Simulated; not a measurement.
Molecule: AlH, charge 0, multiplicity 1. SMILES: [AlH]
Coordinates optimised at B3LYP-D3(BJ)/def2-TZVP:
```
Al
H 1 1.6619
```
Charge 0, spin multiplicity 1.

Quantity: vertical triplet-singlet gap (E(triplet) - E(singlet); each state is the SCF solution reached for its spin; for the singlet the Hartree-Fock reference is unstable and T1 is 0.014), in kcal/mol. Conventions: valence correlation only, UHF/UKS for unpaired electrons, spin-orbit terms neglected. Non-relativistic. CBS marks a two-point X^-3 extrapolation of the correlation energy; Hartree-Fock from the larger set.

CCSD(T)/CBS(aug-cc-pV(T+d)Z,aug-cc-pV(Q+d)Z) gives 43.9 kcal/mol.

Task: Another calculation gave 43.7 kcal/mol. Which level was it?
A. r2SCAN/def2-TZVPD
B. wB97M-V/def2-TZVPD
C. B2PLYP/def2-TZVPD
D. PBE0/def2-TZVPD

Result: C, B2PLYP/def2-TZVPD. The others give 49.1 (wB97M-V), 34.8 (r2SCAN), 38.8 (PBE0) kcal/mol.
